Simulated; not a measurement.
Calculated with an electronic-structure code (gas phase, PBE0-D4/def2-TZVP geometries, no zero-point term in ΔE). CCSD(T)/CBS adds triple-zeta CCSD(T) − MP2 to the extrapolated MP2 energy (def2 sets, frozen cores). For Br outer-core shells are correlated without core-valence functions, which leaves a few kJ/mol of doubt a bond. Scalar relativity is left out up to krypton. Each species was taken in one conformer, which may not be the lowest.

`COBBr` + `CBOC` → `BOC` + `COB(C)Br`  (redistribution)

`COBBr`:

Z-matrix (Å, degrees):
```
C
O 1 1.418
H 1 1.091 2 108.6
H 1 1.093 2 111.4 3 120.8
H 1 1.091 2 108.5 3 -118.4
B 2 1.331 1 121.9 3 -120.3
Br 6 1.919 2 118.2 1 180.0
H 6 1.195 2 123.2 1 -0.0
```

`CBOC`:

```xyz
11

C    -0.777    0.262   -1.731
B     0.129    0.274   -0.461
O    -0.250   -0.416    0.633
C     0.526   -0.447    1.811
H    -1.689   -0.325   -1.608
H    -1.053    1.285   -2.011
H    -0.219   -0.133   -2.588
H     1.170    0.886   -0.422
H    -0.069   -0.058    2.640
H     1.435    0.152    1.705
H     0.798   -1.481    2.032
```

`BOC`:

Cartesian coordinates in Å:
```
B -0.527 1.240 0.063
O 0.388 0.416 -0.462
C 0.469 -0.949 -0.104
H -1.320 0.830 0.870
H -0.509 2.378 -0.309
H -0.297 -1.212 0.631
H 0.339 -1.557 -1.001
H 1.458 -1.146 0.313
```

`COB(C)Br`:

Z-matrix (Å, degrees):
```
C
O 1 1.413
H 1 1.091 2 108.5
H 1 1.091 2 108.2 3 118.1
H 1 1.091 2 111.7 3 -121.0
B 2 1.336 1 127.9 3 115.8
Br 6 1.959 2 120.7 1 0.2
C 6 1.558 2 121.0 1 -179.7
H 8 1.094 6 110.6 2 -123.1
H 8 1.091 6 111.8 2 -1.4
H 8 1.094 6 110.4 2 119.8
```

```json
{"species": "`COBBr`", "CCSD(T)/CBS(def2) energy (Eh)": "-2713.81497"}
{"species": "`CBOC`", "CCSD(T)/CBS(def2) energy (Eh)": "-180.32625"}
{"species": "`BOC`", "CCSD(T)/CBS(def2) energy (Eh)": "-141.04597"}
{"species": "`COB(C)Br`", "CCSD(T)/CBS(def2) energy (Eh)": "-2753.09718"}
```

Q: Work out ΔE.

A: ΔE = (-141.04597) + (-2753.09718) − (-2713.81497) − (-180.32625) = -0.00193 Eh = -5.1 kJ/mol.

Largest T1 diagnostic among the species: 0.014.

In def2-TZVPP, CCSD(T) changes the Hartree–Fock value by −4.7 kJ/mol (the triples alone add −1.1 kJ/mol) and MP2 changes it by −6.7 kJ/mol. The D4 term adds −4.9 kJ/mol with B3LYP and −2.5 kJ/mol with PBE0; it sums over pairs of atoms, weighted by their polarisabilities, and B3LYP, whose exchange is more repulsive, gets the larger term. Leaving LDA and LC-ωPBE aside and taking each functional with its dispersion term where it has one, the values, not all of them listed here, spread over 3.1 kJ/mol, from revPBE-D4 to B2PLYP. LDA lies −3.6 kJ/mol from PBE without D4.

B3LYP here is the variant with VWN-RPA as its local correlation; programs differ in this.

Wall-clock times of runs on species here (8 to 11 atoms): LC-wPBE/def2-TZVPP single point, 0.95 s on 4 threads; revPBE-D4/def2-TZVPP single point (4 runs), 0.75 to 3.7 s each on 2 to 4 threads; PBE-D4/def2-TZVPP single point (4 runs), 0.9 to 4.5 s each on 2 to 4 threads; PBE0-D4/def2-TZVP relaxation (4 runs), 6 to 38 s each on 2 to 4 threads; CCSD(T)/def2-TZVPP single point (4 runs), 11 s to 7.8 min each on 2 to 4 threads; PBE0-D4/def2-TZVP vibrational analysis (4 runs), 28 s to 5.1 min each on 2 to 4 threads. The processor was Arm Neoverse V1 (where recorded). Some hosts were shared, so the times are rough. The program was a development build.
